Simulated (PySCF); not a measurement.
An unknown is described by computed data only.

Formula: C3H7FSi.

| Item | Value |
| --- | --- |
| Rotational structure | rotational constants A, B, C: 5.842, 3.567, 2.473 GHz [GFN2-xTB] |
| XPS | Si2p3/2 106.6, C1s 290.1, C1s 290.7, C1s 292.0, F1s 691.8, Si1s 1846.3 eV [ΔSCF SCAN, pcX-2 on the ionised atom, pcseg-1 elsewhere, spin-free X2C, 2p3/2 from a spin–orbit splitting computed afterwards within the 2p shell] |
| UV, first state | lowest singlet excitation: 6.72 eV (184 nm, f = 0.030) [TDDFT CAM-B3LYP/def2-SVPD] |
| Polarisability | 61.0 au [CAM-B3LYP/def2-SVPD] |
| UV, strongest line | among the 8 lowest singlet transitions: S7 at 8.16 eV (152 nm, f = 0.056) [TDDFT CAM-B3LYP/def2-SVPD] |
| Triplet | lowest triplet excitation (Tamm–Dancoff): 6.08 eV [TDA CAM-B3LYP/def2-SVPD] |

Electronic properties: PySCF, gas phase, density fitting. Levels stand in brackets. Isolated species at its GFN2-xTB geometry (one conformer only).

Task: What is the compound? Reason from the data.

Result: Numbering: `[F:1][C@H:2]1[CH2:3][CH2:4][SiH2:5]1`. Its formula, C3H7FSi, gives 1 degree of unsaturation: 1 ring and 0 π bonds in the structure found. The core levels belong to: Si2p3/2 106.6 eV, SiH2 silicon [Si5]; C1s 290.1 eV, sp3 carbon bound to silicon [C4]; C1s 290.7 eV, four-membered-ring carbon [C3]; C1s 292.0 eV, sp3 C–F carbon [C2]; F1s 691.8 eV, alkyl fluorine [F1]; Si1s 1846.3 eV, SiH2 silicon [Si5]. The optimised geometry has point group C1 and is an asymmetric top. Structure: `F[C@H]1CC[SiH2]1`. Computed isomers that give other values at the same levels: `C=CC[SiH2]F` (core binding energies: Si2p3/2 107.8, C1s 290.1, C1s 290.6, C1s 290.8, F1s 692.1, Si1s 1847.6 eV); `C[Si@@H]1C[C@@H]1F` (lowest singlet excitation: 6.11 eV (203 nm, f = 0.007)); `C[Si@@H]1C[C@H]1F` (rotational constant A: 8.595 GHz; this holds for the one conformer computed). The assignments are read from this structure; whether some other isomer fits the data as well wasn't checked. The mirror image fits equally.

Cost: 5 timed runs behind this (inputs of 12 atoms) took 13 to 82 s of wall time each (median 20 s), on one thread of Arm Neoverse N1 or Arm Neoverse V1 (where recorded). Some hosts were shared with other jobs, which can slow a run.
